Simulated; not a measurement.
SiC3⁺. Total charge 1; doublet. Geometry PBE-D4/def2-TZVP, that of the neutral singlet; atoms count from 1.

```tsv
atom	x (Å)	y (Å)	z (Å)
Si1	1.492	0.398	0.346
C2	0.131	-0.661	-0.334
C3	-0.349	0.603	0.284
C4	-1.275	-0.340	-0.296
```

The structure comes from a short search, and lower isomers may exist.

**Question.** Estimate the Mulliken populations from the PBE0/def2-TZVP orbitals of the program.

**Answer.** 
```tsv
atom	charge (e)	spin (α − β)
Si1	0.64	0.00
C2	0.07	0.26
C3	0.07	0.26
C4	0.22	0.47
```
Mulliken values and Mayer orders depend strongly on the basis.

**Question.** Where does the spin sit?

**Answer.** Summed by element: Si 0.00, C 1.00, of 1 unpaired in all. Largest on single atoms: C4 0.47, C2 0.26, C3 0.26.

**Question.** And the Mayer bond orders between bonded heavy atoms (over 0.3)?

**Answer.** Si1–C2 0.83 (1.85 Å); Si1–C3 0.83 (1.85 Å); C2–C3 0.98 (1.49 Å); C2–C4 1.41 (1.44 Å); C3–C4 1.41 (1.44 Å).
